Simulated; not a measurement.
Species: Sb3+. Configuration: [Kr] 4d10 5s2. All-electron calculation, scalar-relativistic Kohn-Sham, MS2 meta-GGA, spin-polarised, spherical densities, finite nucleus; meta-GGA in the generalised Kohn-Sham scheme; Fermi nuclear charge, rms radius 4.6802 fm. Program: a radial shooting solver on a logarithmic mesh with Libxc functionals.

Normalised radial functions P(r) = r R(r), r in bohr:

```
   r/bohr * 4s, o 4d, + 5s (the largest magnitude, 1.31, reaches the edge; | marks zero, & curves that meet)
 0.001302                             o&
 0.001491                             o+*
 0.001722                             o+*
 0.001973                             o+*
 0.002279                             o+*
 0.002611                             o+ *
 0.002991                             o+ *
 0.003454                             o+ *
 0.003957                             o+  *
  0.00457                             o+  *
 0.005236                             o + *
 0.006047                             o +  *
 0.006928                             o +  *
 0.007938                             o +  *
 0.009167                             o +   *
   0.0105                             o +   *
  0.01213                             o +   *
   0.0139                             o +   *
  0.01605                             o +   *
  0.01839                             o +   *
  0.02106                             o +  *
  0.02433                             o+  *
  0.02787                             o+ *
  0.03219                             +&
  0.03688                            *+o
  0.04259                          * +|o
  0.04879                        *  + | o
   0.0559                      *   +  | o
  0.06456                    *     +  |  o
  0.07397                   *     +   |   o
  0.08542                   *     +   |    o
  0.09787                    *     +  |      o
    0.113                      *    + |       o
   0.1295                          * +|        o
   0.1484                             |+*        o
   0.1713                             |  +   *   o
   0.1963                             |   +      *o
   0.2267                             |    +     o   *
   0.2597                             |    +    o    *
   0.2999                             |   +  o     *
   0.3436                             | +o   *
   0.3937                           o+*
   0.4547                   *  o  +   |
   0.5209           *     o    +      |
   0.6016     *      o        +       |
   0.6893  *      o           +       |
    0.796   *   o                +    |
    0.912      *o                    +|
    1.045         o *                 |   +
    1.207           o    *            |        +
    1.382               o     *       |            +
    1.597                  o      *   |               +
    1.829                     o     * |                +
    2.112                        o   *|               +
     2.42                          o  *             +
    2.773                           o *         +
    3.202                            o*      +
    3.669                             &   +
    4.237                             & +
    4.854                             &+
    5.606                             &
    6.423                             &
```

4s: eigenvalue -181.13 eV, 3 radial nodes at r = 0.0355, 0.142, 0.391 bohr, <r> = 0.791 bohr, 90 % of the charge inside 1.14 bohr. 4d: eigenvalue -63.085 eV, 1 radial node at r = 0.377 bohr, <r> = 1.02 bohr, 90 % of the charge inside 1.57 bohr. 5s: eigenvalue -38.671 eV, 4 radial nodes at r = 0.0354, 0.141, 0.378, 0.946 bohr, <r> = 2.03 bohr, 90 % of the charge inside 2.92 bohr.

Time and hardware: the calculation behind this needed 0.17 s (wall time) on one thread of Intel Xeon Platinum 8375C. The host was shared with other jobs, which can slow a run.
